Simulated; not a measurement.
## Ligand exchange: H2O + C2H6F2Si2 → SiH3(OH) + C2H4F2Si

Gas-phase species: H2O (water) `O`, singlet; C2H6F2Si2 `C=C[Si](F)(F)[SiH3]`, singlet; SiH3(OH) (silanol), singlet; C2H4F2Si `C=C[SiH](F)F`, singlet. The partners trade H for SiH3: O–H and Si–SiH3 bonds give way to O–SiH3 and Si–H.

Shapes, held fixed at every level: PBE0-D4/def2-TZVP. Flexible molecules stand in one conformer, not always the lowest. Programs: an electronic-structure code. Electronic energies: no zero-point or thermal term.

Q: Estimate ΔE of this reaction.

A: The highest level, CCSD(T)/CBS estimate, gives ΔE = -92.3 kJ/mol; the levels span -122.7 to -88.7. The column of differences is taken from that level and isn't an error. No measured value is set beside it here. The CBS estimate extrapolates MP2 from def2-TZVPP and def2-QZVPP and adds CCSD(T) − MP2 in the triple-zeta set, cores frozen.

| level | kind | ΔE (kJ/mol) | less CCSD(T)/CBS estimate |
| --- | --- | --- | --- |
| HF/def2-TZVPP | Hartree–Fock | -122.7 | -30.4 |
| r2SCAN-D4/def2-TZVPP | meta-GGA | -88.7 | +3.6 |
| B3LYP-D4/def2-TZVPP | global hybrid | -90.3 | +2.0 |
| B2PLYP/def2-TZVPP | double hybrid | -101.5 | -9.2 |
| CCSD(T)/def2-TZVPP | coupled cluster or CI | -94.8 | -2.5 |
| CCSD/def2-TZVPP | coupled cluster or CI | -98.7 | -6.4 |
| CCSD(T)/CBS estimate | coupled cluster or CI | -92.3 | 0.0 |

Timing: 23 timed runs behind this (inputs of 3 to 12 atoms) took 0.25 s to 3.7 min of wall time each (median 3.8 s), on 2 threads of AMD EPYC 7R13 (where recorded), plus one NVIDIA H100 GPU for 5 of the runs. Some hosts and some GPUs were shared, so the times are rough. The program was a development build.
